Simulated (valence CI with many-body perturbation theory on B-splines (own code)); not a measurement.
# E1 line list for Rn73+

Computed by configuration interaction combined with many-body perturbation theory (CI+MBPT): three valence electrons over a frozen Dirac-Fock core [Ne], radial functions for each j: 11 s, 11 p, 9 d, 7 f, 5 g, 2 h, 1 i, with the one-electron correlation potential Σ1, the two-electron term Σ2, the three-electron term Σ3, Breit, model QED; selected CI, second order for the rest (own B-spline code, finite nucleus).

No measured spectrum was set against this ion. As an estimate, large intervals hold to a few tenths of a per cent, small ones and those within an open d or f shell to about a per cent.

Lines 101 to 150 of 258 in falling wavelength, among levels below 183.66 Ry, chosen from the strongest by gf and those to the six lowest levels. Wavelengths and rates use the calculated energies. Electric multipoles are in the length gauge, E1 and E2 with the static RPA response of the core. Weak lines are less certain than strong ones. Lines between different terms over intervals too small for the method are left out, as are lines whose strength nearly cancels. The highest levels of a list are the least certain.

Levels are named by their leading jj configuration (3d3/2^4 stands for four electrons in 3d with j = 3/2), which in mixed levels can hold well under half, so a name can repeat and another be missing. Letters in brackets count levels of one name in rising energy.

```
λ vac (Å)                          Upper                       Lower   A (s⁻¹)  S (a.u.) with core polarisation  S without
    13.03     (3s 3p3/2 3d5/2) J=3/2 [a]          (3s^2 3d5/2) J=5/2  9.14e+11                         3.99e-03   4.04e-03
    13.01          (3p1/2 3p3/2^2) J=5/2  (3s 3p1/2 3p3/2) J=3/2 [b]  2.50e+12                         1.63e-02   1.65e-02
    12.97  (3p1/2 3p3/2 3d5/2) J=5/2 [a]  (3s 3p1/2 3d5/2) J=5/2 [b]  2.63e+12                         1.70e-02   1.72e-02
    12.95      (3p1/2 3p3/2 3d5/2) J=9/2      (3s 3p1/2 3d5/2) J=7/2  2.93e+12                         3.13e-02   3.17e-02
    12.94  (3p1/2 3p3/2 3d3/2) J=5/2 [a]      (3s 3p1/2 3d3/2) J=5/2  1.37e+12                         8.83e-03   8.94e-03
    12.93  (3p1/2 3p3/2 3d3/2) J=3/2 [b]  (3s 3p1/2 3d3/2) J=3/2 [b]  6.57e+11                         2.80e-03   2.83e-03
    12.90  (3p1/2 3p3/2 3d3/2) J=5/2 [b]  (3s 3p1/2 3d3/2) J=3/2 [b]  4.72e+12                         3.00e-02   3.04e-02
    12.89          (3p1/2 3p3/2^2) J=3/2  (3s 3p1/2 3p3/2) J=3/2 [b]  1.08e+12                         4.55e-03   4.61e-03
    12.84     (3s 3p1/2 3d3/2) J=3/2 [a]          (3s 3p1/2^2) J=1/2  2.90e+11                         1.21e-03   1.23e-03
    12.82     (3s 3p3/2 3d3/2) J=3/2 [b]          (3s^2 3d3/2) J=3/2  3.96e+12                         1.65e-02   1.67e-02
    12.81  (3p1/2 3p3/2 3d5/2) J=5/2 [a]      (3s 3p1/2 3d5/2) J=7/2  8.55e+11                         5.32e-03   5.39e-03
    12.81  (3p1/2 3p3/2 3d5/2) J=5/2 [b]      (3s 3p1/2 3d5/2) J=3/2  1.50e+12                         9.34e-03   9.47e-03
    12.81  (3p1/2 3p3/2 3d3/2) J=3/2 [a]      (3s 3p1/2 3d3/2) J=5/2  1.77e+12                         7.33e-03   7.43e-03
    12.80  (3p1/2 3p3/2 3d5/2) J=7/2 [a]  (3s 3p1/2 3d5/2) J=5/2 [a]  5.19e+12                         4.30e-02   4.35e-02
    12.80  (3p1/2 3p3/2 3d5/2) J=7/2 [b]  (3s 3p1/2 3d5/2) J=5/2 [b]  5.47e+11                         4.52e-03   4.58e-03
    12.77     (3s 3p3/2 3d5/2) J=7/2 [b]          (3s^2 3d5/2) J=5/2  9.13e+12                         7.50e-02   7.60e-02
    12.72          (3p1/2 3d3/2^2) J=5/2       (3p1/2^2 3d3/2) J=3/2  1.81e+12                         1.10e-02   1.11e-02
    12.71          (3p1/2 3p3/2^2) J=5/2      (3s 3p1/2 3p3/2) J=5/2  9.33e+11                         5.67e-03   5.74e-03
    12.71     (3s 3p1/2 3p3/2) J=3/2 [b]          (3s^2 3p1/2) J=1/2  2.31e+12                         9.36e-03   9.48e-03
    12.69  (3p1/2 3p3/2 3d3/2) J=1/2 [b]      (3s 3p1/2 3d3/2) J=1/2  2.34e+12                         4.72e-03   4.78e-03
    12.68  (3p1/2 3p3/2 3d3/2) J=3/2 [a]       (3p1/2^2 3p3/2) J=3/2  7.22e+11                         2.91e-03   2.94e-03
    12.68      (3p1/2 3p3/2 3d3/2) J=7/2      (3s 3p1/2 3d3/2) J=5/2  6.69e+12                         5.38e-02   5.45e-02
    12.65      (3p1/2 3p3/2 3d5/2) J=1/2      (3s 3p1/2 3d5/2) J=3/2  2.00e+12                         4.00e-03   4.05e-03
    12.65     (3s 3p3/2 3d3/2) J=5/2 [b]          (3s^2 3d3/2) J=3/2  1.68e+13                         1.01e-01   1.02e-01
    12.64  (3p1/2 3p3/2 3d5/2) J=7/2 [b]      (3s 3p1/2 3d5/2) J=7/2  5.41e+11                         4.32e-03   4.37e-03
    12.64  (3p1/2 3p3/2 3d3/2) J=1/2 [a]       (3p1/2^2 3p3/2) J=3/2  2.47e+12                         4.92e-03   4.98e-03
    12.64          (3p1/2 3p3/2^2) J=1/2  (3s 3p1/2 3p3/2) J=3/2 [b]  4.47e+12                         8.89e-03   9.01e-03
    12.62  (3p1/2 3p3/2 3d5/2) J=3/2 [a]  (3s 3p1/2 3d5/2) J=5/2 [a]  1.59e+12                         6.33e-03   6.41e-03
    12.62          (3p1/2^2 3p3/2) J=3/2          (3s 3p1/2^2) J=1/2  1.44e+12                         5.72e-03   5.79e-03
    12.60          (3p1/2 3p3/2^2) J=3/2      (3s 3p1/2 3p3/2) J=5/2  1.37e+12                         5.39e-03   5.46e-03
    12.59  (3p1/2 3p3/2 3d5/2) J=5/2 [b]      (3s 3p1/2 3d5/2) J=7/2  7.74e+11                         4.58e-03   4.64e-03
    12.59  (3p1/2 3p3/2 3d3/2) J=5/2 [a]  (3s 3p1/2 3d3/2) J=3/2 [a]  2.34e+12                         1.39e-02   1.40e-02
    12.58     (3s 3p3/2 3d3/2) J=3/2 [a]  (3s 3p1/2 3p3/2) J=3/2 [b]  2.90e+11                         1.14e-03   1.15e-03
    12.54     (3s 3p3/2 3d3/2) J=1/2 [b]          (3s^2 3d3/2) J=3/2  1.29e+13                         2.52e-02   2.55e-02
    12.54     (3s 3p3/2 3d3/2) J=1/2 [a]  (3s 3p1/2 3p3/2) J=3/2 [b]  3.73e+12                         7.26e-03   7.35e-03
    12.53             (3s 3p3/2^2) J=1/2          (3s^2 3p3/2) J=3/2  7.83e+12                         1.52e-02   1.54e-02
    12.52  (3p1/2 3p3/2 3d5/2) J=3/2 [b]  (3s 3p1/2 3d5/2) J=5/2 [b]  4.20e+12                         1.63e-02   1.65e-02
    12.52         (3s 3p1/2 3p3/2) J=1/2          (3s^2 3p1/2) J=1/2  1.08e+13                         2.09e-02   2.12e-02
    12.49     (3s 3d3/2 3d5/2) J=5/2 [a]      (3s 3p1/2 3d5/2) J=3/2  4.69e+11                         2.70e-03   2.74e-03
    12.47     (3s 3p3/2 3d3/2) J=5/2 [a]  (3s 3p1/2 3p3/2) J=3/2 [b]  1.80e+12                         1.03e-02   1.04e-02
    12.46     (3s 3p3/2 3d5/2) J=3/2 [b]          (3s^2 3d5/2) J=5/2  9.96e+12                         3.81e-02   3.85e-02
    12.46  (3p1/2 3p3/2 3d3/2) J=3/2 [a]  (3s 3p1/2 3d3/2) J=3/2 [a]  4.21e+12                         1.61e-02   1.63e-02
    12.44     (3s 3p3/2 3d5/2) J=5/2 [b]          (3s^2 3d5/2) J=5/2  9.06e+12                         5.16e-02   5.23e-02
    12.42          (3p1/2 3p3/2^2) J=5/2  (3s 3p1/2 3p3/2) J=3/2 [a]  6.15e+11                         3.49e-03   3.54e-03
    12.42             (3s 3p3/2^2) J=3/2          (3s^2 3p3/2) J=3/2  1.59e+13                         6.03e-02   6.11e-02
    12.42  (3p1/2 3p3/2 3d3/2) J=1/2 [a]  (3s 3p1/2 3d3/2) J=3/2 [a]  5.54e+12                         1.05e-02   1.06e-02
    12.40  (3p1/2 3p3/2 3d5/2) J=7/2 [b]  (3s 3p1/2 3d5/2) J=5/2 [a]  1.36e+12                         1.03e-02   1.04e-02
    12.40     (3s 3d3/2 3d5/2) J=7/2 [a]  (3s 3p1/2 3d5/2) J=5/2 [b]  6.72e+11                         5.06e-03   5.12e-03
    12.39             (3s 3d3/2^2) J=3/2      (3s 3p1/2 3d3/2) J=1/2  8.19e+12                         3.08e-02   3.12e-02
    12.36  (3p1/2 3p3/2 3d5/2) J=5/2 [b]  (3s 3p1/2 3d5/2) J=5/2 [a]  3.15e+12                         1.76e-02   1.78e-02
```

The calculation behind this took 94 s of wall time on one thread of Arm Neoverse V1. The host was shared, so the time is rough.
